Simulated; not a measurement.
Coupled-cluster diagnostics for Cu(PH3)Ph (C6H8CuP).

Geometry of the singlet (r2SCAN-D4/def2-SVP):

```xyz
16

Cu   -1.502   -0.373   -0.872
P    -3.350   -0.846   -1.938
H    -3.437   -2.037   -2.711
H    -3.861    0.043   -2.924
H    -4.561   -1.018   -1.210
C     0.101    0.030    0.057
C     1.373   -0.270   -0.482
C     2.561    0.023    0.198
C     2.516    0.634    1.455
C     1.275    0.946    2.019
C     0.095    0.647    1.328
H     1.451   -0.750   -1.466
H     3.527   -0.227   -0.254
H     3.442    0.865    1.992
H     1.228    1.425    3.004
H    -0.858    0.908    1.805
```

Correlated methods freeze 20 core orbitals.

Q: Estimate the CCSD(T) correlation energy, the shares of MP2 and (T), T1 and the reference's ⟨S²⟩ for: charge 0, singlet, own geometry in def2-SVP; and the rough time on 4 threads of Intel Xeon on a shared host.

A: 
```tsv
state	basis	correlation (eV)	MP2 share (%)	(T) share (%)	T1	⟨S²⟩ (pure)	wall time	remarks
charge 0, singlet, own geometry	def2-SVP	-36.179	94.5	4.5	0.019	0.00 (0.00)	45 s	restricted SCF unstable
```
Customary marks for T1 are 0.02 (closed shells), 0.045 (open shells) and about 0.05 (3d metals). T1 stays under 0.02 throughout.
